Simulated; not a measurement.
Reactions of `[OH][Sc]([F])[Cl]`.

Program: an electronic-structure code. Geometries: PBE0-D4/def2-TZVP. ΔE: electronic, gas phase. CCSD(T)/CBS adds triple-zeta CCSD(T) − MP2 to the extrapolated MP2 energy (def2 sets, frozen cores). This one scheme is used for every species. For Sc outer-core shells are correlated without core-valence functions, which leaves a few kJ/mol of doubt a bond. Scalar relativity is left out up to krypton. Each species was taken in one conformer, which may not be the lowest.

```csv
reaction,CCSD(T)/CBS(def2) (kJ/mol)
`[OH][Sc]([F])[Cl]` + H₂O → `[OH][Sc]([OH])[Cl]` + H–F,45
`[OH][Sc]([F])[Cl]` + NH₃ → `[NH2][Sc]([OH])[F]` + HCl,116
`[OH][Sc]([F])[Cl]` + H–F → `[F][Sc]([F])[Cl]` + H₂O,-42
`[OH][Sc]([F])[Cl]` + NH₃ → `[NH2][Sc]([OH])[Cl]` + H–F,?
`[OH][Sc]([F])[Cl]` + H–F → `[OH][Sc]([F])[F]` + HCl,0
`[OH][Sc]([F])[Cl]` + CH₄ → `[CH3][Sc]([F])[Cl]` + H₂O,?
`[OH][Sc]([F])[Cl]` + HCl → `[OH][Sc]([Cl])[Cl]` + H–F,2
`[OH][Sc]([F])[Cl]` + silanol → `[F][Sc]([Cl])[O][SiH3]` + H₂O,-29
`[OH][Sc]([F])[Cl]` + HCl → `[F][Sc]([Cl])[Cl]` + H₂O,-36
`[OH][Sc]([F])[Cl]` + H₂O → `[OH][Sc]([OH])[F]` + HCl,?
```

Fill in the missing values. (Best estimate.)

The program gave: `[OH][Sc]([F])[Cl]` + NH₃ → `[NH2][Sc]([OH])[Cl]` + H–F: +112.5 kJ/mol; `[OH][Sc]([F])[Cl]` + CH₄ → `[CH3][Sc]([F])[Cl]` + H₂O: +197.0 kJ/mol; `[OH][Sc]([F])[Cl]` + H₂O → `[OH][Sc]([OH])[F]` + HCl: +47.9 kJ/mol.

Largest T1 diagnostic: 0.017, for `[OH][Sc]([F])[F]`.

Wall times of runs on species here (2 to 8 atoms): PBE0-D4/def2-TZVP relaxation (17 runs), 0.65 to 52 s each on 2 to 4 threads, plus one NVIDIA H100 GPU for one of the runs; PBE0-D4/def2-TZVP vibrational analysis (17 runs), 0.8 s to 2.5 min each on 2 to 4 threads, plus one NVIDIA H100 GPU for one of the runs. The processor was AMD EPYC 7R13 (where recorded). Some hosts and some GPUs were shared, so the times are rough. The program was a development build.
